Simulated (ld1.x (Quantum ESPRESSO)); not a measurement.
# Pseudopotential generation for Fe: PAW, PBE, scalar-relativistic.

iron, PAW, made with ld1.x (Quantum ESPRESSO) 7.5 (PBE, scalar-relativistic). Core [Ne], reference 3s2 3p6 3d5 4s0 4p0 (charge +3). Waves: 3s (bound): rcut 1.05, rcutus 1.15 bohr; 4s (bound, empty): rcut 1.05, rcutus 1.15 bohr; 3p (bound): rc 1.15 bohr; 4p (bound, empty): rc 1.15 bohr; 3d (bound): rcut 0.60, rcutus 0.80 bohr; 3d channel at 0.85 Ry: rcut 0.60, rcutus 0.80 bohr. Local part: all-electron potential smoothed inside 1.10 bohr (lloc = -2). Core correction: a·sin(br)/r model core, default radius (ld1.x builds one for every PAW set, though the input has nlcc=.false.). Augmentation charge: PSQ, inside the norm-conserving radii.

All-electron outer shells of the reference configuration (PBE, scalar-relativistic, ld1.x):

```json
{"shell": "2p", "level (eV)": "-736.64", "outermost node (bohr)": "–", "outermost maximum (bohr)": "0.18"}
{"shell": "3s", "level (eV)": "-131.17", "outermost node (bohr)": "0.33", "outermost maximum (bohr)": "0.70"}
{"shell": "3p", "level (eV)": "-96.96", "outermost node (bohr)": "0.30", "outermost maximum (bohr)": "0.71"}
{"shell": "3d", "level (eV)": "-43.22", "outermost node (bohr)": "–", "outermost maximum (bohr)": "0.70"}
{"shell": "4s", "level (eV)": "-31.30", "outermost node (bohr)": "0.98", "outermost maximum (bohr)": "2.02"}
{"shell": "4p", "level (eV)": "-24.13", "outermost node (bohr)": "1.05", "outermost maximum (bohr)": "2.29"}
```

(1) Does the generator finish with these settings?

Answers

(1) No. ld1.x (Quantum ESPRESSO) 7.5 stopped with "invmat: error in DGETRF": a PAW channel has rcut = rcutus, so it is not pseudised and its block of the matrix B = ⟨φ|χ⟩ is zero.

Cost: the run behind this lasted 0.09 s of wall time on one thread (processor not recorded).
